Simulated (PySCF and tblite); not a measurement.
Results of a calculation; reference values are marked as such.
System: C6H4N2S, numbered as in [N:1]#[C:2]/[CH:3]=[CH:4]\[c:5]1[cH:6][cH:7][n:8][s:9]1.

For the rotation about the C5–C4 bond (torsion C6–C5–C4–C3 from 0° to 179°, rising): electronic barrier 5.38 kcal/mol, zero-point change -0.32 kcal/mol, thermal and entropy terms at 350 K a further 0.66 kcal/mol (symmetry numbers apart). The minimum is Cs, the saddle C1. Level: BP86/pcSseg-1 + D3(BJ) on GFN2-xTB stationary points, with GFN2-xTB thermal terms. Rate constants are transition-state-theory values, counting equivalent paths, without tunnelling. Programs: tblite and PySCF.

Task: How many equivalent paths lead out of the minimum?

Result: 2: the symmetry number of the minimum is 1, that of the saddle displaced along its mode 1, and the displaced saddle is chiral while the minimum is not, which doubles the count.

Task: Work out the rate at 350 K.

Result: ΔG‡ = 5.72 kcal/mol; k_B T/h = 7.3×10¹² s⁻¹; exp(−ΔG‡/RT) = 0.00027; times 2 gives k = 3.9×10⁹ s⁻¹. Wigner's tunnelling factor for the 55i cm⁻¹ mode would be 1.00.

Run time: the calculation behind this (13 atoms in its input) took 1.8 min (wall time) on one thread of Arm Neoverse V1, with a peak memory of 0.7 GiB. The host was shared with other jobs.
